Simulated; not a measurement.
`COB(C)O` + `[F][Sn]([F])([F])[I]` → `COB(O)F` + `[CH3][Sn]([F])([F])[I]`  (redistribution)

Isolated molecules relaxed with PBE0-D4/def2-TZVP; ΔE leaves out vibrations. CCSD(T)/CBS adds triple-zeta CCSD(T) − MP2 to the extrapolated MP2 energy (def2 sets, frozen cores). DFT in def2-TZVPP. def2 core potentials past Kr. For I, Sn outer-core shells are correlated without core-valence functions, which leaves a few kJ/mol of doubt a bond. One conformer a species, not always the lowest.

| level | ΔE (kJ/mol) | difference from CCSD(T)/CBS |
| --- | --- | --- |
| revPBE-D4 | -89.0 | 12.4 |
| BLYP-D4 | -93.5 | 7.9 |
| B97M-V | -88.7 | 12.7 |
| BHLYP-D4 | -109.3 | -7.9 |
| PBE | -94.0 | 7.4 |
| PBE0 | -102.6 | -1.2 |
| CCSD(T)/def2-SVP | -109.1 | -7.7 |
| HF/def2-TZVPP | -113.8 | -12.4 |
| SCS-MP2/def2-TZVPP | -106.4 | -5.0 |
| HF/CBS(def2) | -108.5 | -7.1 |
| CCSD(T)/CBS | -101.4 | 0 |

Largest T1 diagnostic among the species: 0.013.

From BLYP to BHLYP (50 % exact exchange), in def2-TZVPP and without D4, ΔE moves by −13.8 kJ/mol. In def2-TZVPP, CCSD(T) changes the Hartree–Fock value by +7.0 kJ/mol (the triples alone add +2.3 kJ/mol) and MP2 changes it by +4.2 kJ/mol. Leaving LDA and LC-ωPBE aside and taking each functional with its dispersion term where it has one, the values spread over 20.5 kJ/mol, from BHLYP-D4 to B97M-V. LDA lies −10.6 kJ/mol from PBE without D4.

CCSD(T)/CBS has its own doubt, a few kJ/mol and more with outer-core shells, so smaller differences from it don't rank the levels.

Wall times of runs on species here (5 to 12 atoms): BLYP-D4/def2-TZVPP single point (4 runs), 1.6 to 4.3 s each; PBE0-D4/def2-TZVPP single point (4 runs), 2.2 to 6 s each; CCSD(T)/def2-SVP single point (4 runs), 5.5 to 12 s each; CCSD(T)/def2-TZVPP single point (4 runs), 2.6 to 5.3 min each. They ran on 2 to 4 threads of Arm Neoverse V1 or Arm Neoverse V2 (where recorded). Some hosts were shared, and the program was a development build.
